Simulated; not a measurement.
Saddle point of CH$_{4}$BBrFN, closed shell (CH₄BBrFN ([CH3][NH][B]([F])[Br]) → CH₃BFN ([CH3][N][B][F]) + HBr; bonds formed: Br2–H5; bonds broken: B1–Br2, N3–H5), PBE0-D4/def2-TZVP structure:

```
atom    x (Å)    y (Å)    z (Å)
  B1  -0.5723  -1.3024   0.1151
 Br2   1.8551  -1.7455  -1.4378
  N3  -0.0903  -0.1179   0.0328
  C4  -0.2313   1.2696   0.3672
  H5   0.9268  -0.5662  -0.6655
  F6  -1.1064  -2.4515   0.2352
  H7   0.6372   1.6020   0.9386
  H8  -1.1295   1.4458   0.9595
  H9  -0.2893   1.8660  -0.5450
```

Energies are electronic, without zero-point energy. Barriers and step energies count from the start structure reached by relaxing down the imaginary mode; all methods use the PBE0-D4 structures, on which another method's saddle can fall below an end. Basis: def2-TZVPP, with def2-QZVPP for the basis limit; cores frozen in the correlated methods. Filled d shells of the heavier atoms are correlated. The def2 sets are not built for correlating such inner shells, so the correlated values are less sure here. B3LYP uses VWN-RPA correlation. Extrapolation: Hartree–Fock as exp(−7.88 √X), correlation as X^−2.97.

```
      method  barrier (kJ/mol)  step energy (kJ/mol)
       SPW92             269.5                 254.4
      PBE-D4             267.0                 238.0
     BLYP-D4                 ?                 218.8
   r2SCAN-D4             281.5                 252.7
      B97M-V                 ?                 247.5
     PBE0-D4             289.2                 255.1
    B3LYP-D4             277.4                 235.1
  r2SCAN0-D4             296.1                 263.1
    BHLYP-D4             302.1                 254.5
CAM-B3LYP-D4             291.0                 244.9
     wB97X-V             302.7                 258.3
     wB97M-V             295.0                 251.6
      B2PLYP                 ?                 239.3
    PBE-QIDH             303.5                 262.9
  RPA on PBE             303.3                 247.1
          HF             323.1                 260.2
         MP2             295.6                 247.2
        CCSD             309.7                 252.5
     CCSD(T)             302.4                 249.6
```

Task: Fill in the withheld barriers. (To be estimated.)

Result: Computed: B2PLYP 286.2; BLYP-D4 257.5; B97M-V 291.4 kJ/mol. Each is the energy of the saddle less that of the start structure, by the same method.

For comparison, the barrier by CCSD(T) at an estimated basis limit (MP2 extrapolated from triple and quadruple zeta, plus CCSD(T) − MP2 in triple zeta) is 298.7 kJ/mol.

T1 diagnostic: at most 0.012.

Labels in which every atom is bracketed show which atoms are joined, not bond orders.

For scale, one of the runs: CCSD(T)/def2-TZVPP, 228 basis functions, launched by `dft run in.yaml --threads 8 --pin off --events-out ev --progress --plain --max-ram 19148MiB`. Time: 47 s of wall clock on 8 CPU threads of an Intel Xeon Platinum 8488C; the host was shared. Peak host memory: 4.3 GiB.
